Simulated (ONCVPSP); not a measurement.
**Pseudopotential generation for Po (Z = 84): ONCV, PBEsol, scalar-relativistic.**

- Element: Po
- Generator: ONCVPSP 4.0.1
- Type: optimised norm-conserving Vanderbilt (ONCV)
- Functional: PBEsol
- Relativity: scalar-relativistic
- Frozen core: [Xe] 4f14 5d10
- Valence charge: 6
- Reference configuration: 6s1 6p5
- Partial waves: 6s: rc 1.80 bohr, ncon 4, nbas 7, qcut 4.2 1/bohr, 2 projectors, debl 3.9 Ha; 6p: rc 2.30 bohr, ncon 5, nbas 9, qcut 3.8 1/bohr, 2 projectors, debl 2.7 Ha; d scattering state at 0.12 Ha: rc 1.90 bohr, ncon 4, nbas 7, qcut 5.9 1/bohr, 2 projectors, debl 2.8 Ha
- Local potential: polynomial inside 1.45 bohr (lpopt 1, dvloc0 0 Ha)
- Core correction: none

All-electron outer shells of the reference configuration (PBEsol, scalar-relativistic, ld1.x):

| shell | level (eV) | outermost node (bohr) | outermost maximum (bohr) |
| --- | --- | --- | --- |
| 5p | -107.84 | 0.47 | 0.83 |
| 5d | -34.78 | 0.50 | 0.99 |
| 6s | -17.95 | 0.96 | 1.77 |
| 6p | -6.29 | 1.10 | 2.27 |

(1) Does the generator finish with these settings?

## Answers

(1) No. ONCVPSP 4.0.1 stopped with "ERROR pspot: first pseudo wave function has node, program will stop": the optimised pseudo-wave of the first projector has a node, so the radial equation cannot be inverted for a potential. It happened in the s channel.

Run time: the ONCVPSP run behind this lasted 0.32 s of wall time on one thread (processor not recorded).
